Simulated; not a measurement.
Consider the substitution at a C–C bond: `CCCCC(=O)O` + `C=CC(=O)O` → `C=CC(=O)OCCCC` + `O=CO`.

Isolated molecules relaxed with PBE0-D4/def2-TZVP; ΔE leaves out vibrations. CBS: MP2 limit from def2 TZ/QZ plus the TZ coupled-cluster correction, frozen cores. This one scheme is used for every species. DFT in def2-TZVPP. Each species was taken in one conformer, which may not be the lowest.

```
           level  ΔE (kcal/mol)
         ωB97M-V           15.0
CCSD(T)/def2-SVP           13.3
```

Question: What does CCSD(T)/CBS give? (An estimate is asked.)

Answer: the program gave: +15.0 kcal/mol. The listed levels differ from it by 0.0, -1.7 kcal/mol.

Largest T1 diagnostic among the species: 0.016.

The D4 term adds −0.9 kcal/mol with B3LYP and −0.6 kcal/mol with PBE0; it sums over pairs of atoms, weighted by their polarisabilities, and B3LYP, whose exchange is more repulsive, gets the larger term. Leaving LDA and LC-ωPBE aside and taking each functional with its dispersion term where it has one, the values, not all of them listed here, spread over 3.6 kcal/mol, from BLYP-D4 to PBE-QIDH. From PBE to PBE0 (25 % exact exchange), in def2-TZVPP and without D4, ΔE moves by +1.1 kcal/mol.

B3LYP here is the variant with VWN-RPA as its local correlation; programs differ in this.

CCSD(T)/CBS has its own doubt, a few kJ/mol and more with outer-core shells, so smaller differences from it don't rank the levels.

Wall times of runs on species here (5 to 21 atoms): LC-wPBE/def2-TZVPP single point (4 runs), 0.65 to 3.8 s each on 2 to 5 threads, plus one NVIDIA H100 GPU for 2 of the runs; PBE0-D4/def2-TZVP vibrational analysis (2 runs), 27 to 51 s each on 2 to 4 threads. They ran on various AMD EPYC processors. The hosts and some GPUs were shared, so the times are rough. The program was a development build.
